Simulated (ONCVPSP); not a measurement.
## rubidium (Rb): ONCV pseudisation with PBE, scalar-relativistic reference atom.

Input for ONCVPSP 4.0.1:

```
# ATOM AND REFERENCE CONFIGURATION
# atsym  z   nc   nv     iexc    psfile
  Rb 37.00    8    1        4      upf
#
#   n    l    f
    1    0    2.00
    2    0    2.00
    2    1    6.00
    3    0    2.00
    3    1    6.00
    3    2   10.00
    4    0    2.00
    4    1    6.00
    5    0    1.00
#
# PSEUDOPOTENTIAL AND OPTIMIZATION
# lmax
    2
#
#   l,   rc,      ep,       ncon, nbas, qcut
    0    3.10    0.00    4    8    2.10
    1    3.20    0.16    4    8    2.40
    2    2.95    0.06    4    8    3.70
#
# LOCAL POTENTIAL
# lloc, lpopt,  rc(5),   dvloc0
    4    3    2.00    2.00
#
# VANDERBILT-KLEINMAN-BYLANDER PROJECTORs
# l, nproj, debl
    0    3    3.60
    1    3    3.20
    2    2    2.50
#
# MODEL CORE CHARGE
# icmod, fcfact, rcfact
    2    0.65    0.85
#
# LOG DERIVATIVE ANALYSIS
# epsh1, epsh2, depsh
   -2.00    5.00    0.02
#
# OUTPUT GRID
# rlmax, drl
    6.00    0.01
#
# TEST CONFIGURATIONS
# ncnf
    2
# nvcnf
#   n    l    f
    1
    5    0    0.50
#
    2
    5    0    0.00
    5    1    1.00
#
```

Command:

```bash
oncvpsp.x < Rb.dat > Rb.out
```

Output (shortened: citation, most of the input echo, consistency checks and plot data are left out):

```
ONCVPSP  (Optimized Norm-Conservinng Vanderbilt PSeudopotential)
scalar-relativistic version 4.0.1

#   n    l    f        energy (Ha)
    1    0    2.00    -5.5248264E+02
    2    0    2.00    -7.3801351E+01
    2    1    6.00    -6.5422763E+01
    3    0    2.00    -1.0951336E+01
    3    1    6.00    -8.2640281E+00
    3    2   10.00    -3.8205859E+00
    4    0    2.00    -1.1720689E+00
    4    1    6.00    -5.8667428E-01
    5    0    1.00    -8.2006474E-02

Reference configufation results
  iterations    26
  all-electron total energy (Ha)   -2.98119643D+03

Begin loop to  construct optimized pseudo wave functions
and semi-local pseudopoentials for all angular momenta

   Wellstate for l =  0  n =  8
     eigenvalue =   3.5180
     asymptotic potential =   4.0180
     half-point radius =  4.8699

   Wellstate for l =  0  n = 10
     eigenvalue =   7.1180
     asymptotic potential =   7.6180
     half-point radius =  4.8914

Calculating optimized projector #   1

 for l=   0

    Fraction of norm inside rc  0.112035
    Optimizing pswf for qcut=   2.10 a_B^-1,  ecut=   2.20 Ha

optimize: ERROR ps0norm > uunorm, code will stop
```

The run stopped because the continuity conditions at rc already need more norm inside rc than the all-electron wave has, so norm conservation cannot be met.

The run took about 0.56 s on one core of a shared server CPU.
